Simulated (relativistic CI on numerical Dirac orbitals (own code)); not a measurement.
Crystal-field levels of Mt⁴⁺, 6d5

Calculated by Dirac-Coulomb-Breit CI, separate exchange-only KLI orbitals for each configuration, model QED (radiative potential, 1s self-energy scaled to tabulated hydrogen-like ionisation energies), valence Slater integrals scaled by 0.65, one configuration in a parametric crystal field (own radial code).

Field parameters in Wybourne normalisation: D3d B²₀ = −7Dσ, B⁴₀ = −14Dq − 21Dτ, B⁴₃ = −14√(10/7) Dq; D4h B²₀ = −7Ds, B⁴₀ = 21(Dq − Dt), B⁴₄ = 21√(5/14) Dq; Oh B⁴₀ = 21Dq, B⁴₄ = √(5/14) B⁴₀. The field is a parameter set, without covalency.

S and J are read from ⟨S²⟩ = S(S + 1) and ⟨J²⟩ = J(J + 1) of each level; they are not fictitious spins.

D3d, 10Dq = 30400, Dσ = -620, Dτ = 60 cm⁻¹, the lowest 16 levels:

```
E (cm⁻¹)  Degeneracy  Irrep     S     J
     0.0           2     Γ4  0.76  3.83
   14565           2     Γ4  0.78  4.18
   15524           2  Γ5+Γ6  0.80  4.16
   22599           2     Γ4  1.35  3.41
   22905           2  Γ5+Γ6  1.36  3.44
   31128           2     Γ4  1.61  3.49
   32531           2  Γ5+Γ6  1.45  3.42
   33003           2     Γ4  1.43  3.40
   34717           2     Γ4  1.42  3.45
   35833           2  Γ5+Γ6  1.05  4.60
   35939           2     Γ4  1.10  4.37
   36496           2     Γ4  1.11  4.03
   37508           2  Γ5+Γ6  1.11  4.13
   37850           2     Γ4  1.15  4.07
   38102           2     Γ4  1.32  3.60
   38902           2  Γ5+Γ6  1.14  3.44
```

Principal g values of the ground doublet: 2.08, 2.08, 2.24.

Oh, 10Dq = 18300 cm⁻¹, the lowest 16 levels:

| E (cm⁻¹) | Degeneracy | Irrep | S | J |
| --- | --- | --- | --- | --- |
| 0.0 | 2 | Γ7 | 1.00 | 3.35 |
| 10906 | 4 | Γ8 | 1.56 | 3.15 |
| 17124 | 4 | Γ8 | 0.92 | 3.79 |
| 20772 | 2 | Γ7 | 1.84 | 3.12 |
| 23634 | 4 | Γ8 | 1.46 | 3.50 |
| 26203 | 2 | Γ6 | 1.41 | 3.31 |
| 26390 | 4 | Γ8 | 1.20 | 4.41 |
| 27380 | 2 | Γ7 | 1.18 | 4.07 |
| 28927 | 4 | Γ8 | 1.07 | 4.26 |
| 29602 | 2 | Γ6 | 1.31 | 3.64 |
| 29716 | 2 | Γ7 | 0.91 | 4.67 |
| 30268 | 4 | Γ8 | 1.19 | 3.17 |
| 31772 | 2 | Γ6 | 0.80 | 4.46 |
| 32706 | 4 | Γ8 | 1.01 | 3.64 |
| 33809 | 4 | Γ8 | 1.68 | 4.05 |
| 35569 | 2 | Γ7 | 1.59 | 3.33 |

Principal g values of the ground doublet: 2.18, 2.18, 2.18.

D4h, 10Dq = 34900, Ds = 1640, Dt = 880 cm⁻¹, the lowest 16 levels:

| E (cm⁻¹) | Degeneracy | Irrep | S | J |
| --- | --- | --- | --- | --- |
| 0.0 | 2 | Γ7 | 0.78 | 3.79 |
| 14712 | 2 | Γ7 | 0.83 | 4.09 |
| 14904 | 2 | Γ6 | 1.04 | 4.07 |
| 18293 | 2 | Γ6 | 1.09 | 3.66 |
| 25815 | 2 | Γ7 | 1.47 | 3.35 |
| 27693 | 2 | Γ7 | 1.45 | 3.52 |
| 28205 | 2 | Γ6 | 1.44 | 3.58 |
| 31275 | 2 | Γ6 | 1.14 | 4.21 |
| 31684 | 2 | Γ7 | 1.13 | 3.84 |
| 32247 | 2 | Γ7 | 1.11 | 4.15 |
| 32828 | 2 | Γ6 | 1.05 | 3.74 |
| 34451 | 2 | Γ7 | 1.01 | 4.32 |
| 36277 | 2 | Γ7 | 1.43 | 3.66 |
| 36446 | 2 | Γ6 | 0.73 | 4.14 |
| 38520 | 2 | Γ6 | 1.43 | 3.32 |
| 40302 | 2 | Γ7 | 1.13 | 4.31 |

Principal g values of the ground doublet: 2.07, 2.17, 2.17.

Levels of this model without a field, named by their leading LS term (the scale mimics covalency, so terms lie below those of the real free ion): 4P_5/2 0, 6S_5/2 12482, 4G_7/2 19744, 4D_3/2 20324, 4G_11/2 21101, 4G_9/2 23188, 4D_5/2 24173, 4P_1/2 25229 cm⁻¹.
